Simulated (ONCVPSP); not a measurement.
## PBE ONCV dataset for Tb (Z = 65), scalar-relativistic all-electron reference.

The input file (ONCVPSP 4.0.1):

```
# ATOM AND REFERENCE CONFIGURATION
# atsym  z   nc   nv     iexc    psfile
  Tb 65.00    9    4        4      upf
#
#   n    l    f
    1    0    2.00
    2    0    2.00
    2    1    6.00
    3    0    2.00
    3    1    6.00
    3    2   10.00
    4    0    2.00
    4    1    6.00
    4    2   10.00
    4    3    9.00
    5    0    2.00
    5    1    6.00
    6    0    2.00
#
# PSEUDOPOTENTIAL AND OPTIMIZATION
# lmax
    3
#
#   l,   rc,      ep,       ncon, nbas, qcut
    0    2.35    0.00    5    9    6.60
    1    2.65    0.00    4    9    6.40
    2    2.70    0.13    5    8    3.20
    3    1.10    0.00    3    8   18.00
#
# LOCAL POTENTIAL
# lloc, lpopt,  rc(5),   dvloc0
    4    4    0.70    1.00
#
# VANDERBILT-KLEINMAN-BYLANDER PROJECTORs
# l, nproj, debl
    0    2    2.00
    1    2    2.70
    2    2    2.00
    3    3    2.00
#
# MODEL CORE CHARGE
# icmod, fcfact, rcfact
    3    2.75    1.45
#
# LOG DERIVATIVE ANALYSIS
# epsh1, epsh2, depsh
   -3.00    5.00    0.02
#
# OUTPUT GRID
# rlmax, drl
    6.00    0.01
#
# TEST CONFIGURATIONS
# ncnf
    4
# nvcnf
#   n    l    f
    4
    4    3    9.00
    5    0    2.00
    5    1    6.00
    6    0    1.00
#
    4
    4    3    9.00
    5    0    2.00
    5    1    6.00
    6    0    0.00
#
    4
    4    3    8.00
    5    0    2.00
    5    1    6.00
    6    0    0.00
#
    5
    4    3    8.00
    5    0    2.00
    5    1    6.00
    6    0    2.00
    5    2    1.00
#
```

Command:

```bash
oncvpsp.x < Tb.dat > Tb.out
```

The program printed (shortened: citation, most of the input echo, consistency checks and plot data are left out):

```
ONCVPSP  (Optimized Norm-Conservinng Vanderbilt PSeudopotential)
scalar-relativistic version 4.0.1

sratom123: lschfb convergence ERROR n,l,iter=   4   3   4
```

The run stopped because the all-electron bound-state solver failed for one shell.

The run took about 0.05 s on one core of a shared server CPU.
